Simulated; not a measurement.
Problem. Spin polarisation of the 5s1 shell in Sn3+. Start: [Kr] 4d10 5s(up 0.5, down 0.5); electrons of 5s are moved from spin down to spin up, other shells keep equal spins. Method: scalar-relativistic Kohn-Sham, PBE, spin-polarised, spherical densities, finite nucleus; Fermi nuclear charge, rms radius of each element as measured or else 0.836 A^(1/3) + 0.57 fm; computed with a radial shooting solver on a logarithmic mesh with Libxc functionals. Estimate the energy gained and the exchange splitting at a moment of 1 Bohr magnetons.

Solution. At moment 1 the spin-polarisation energy is -0.279 eV and the 5s exchange splitting 1.157 eV, that is 1.157 eV per Bohr magneton; E = -I m^2/4 would give I = 1.116 eV.

Two timed runs behind this took 0.22 s of wall time each, on one thread (processor not recorded).
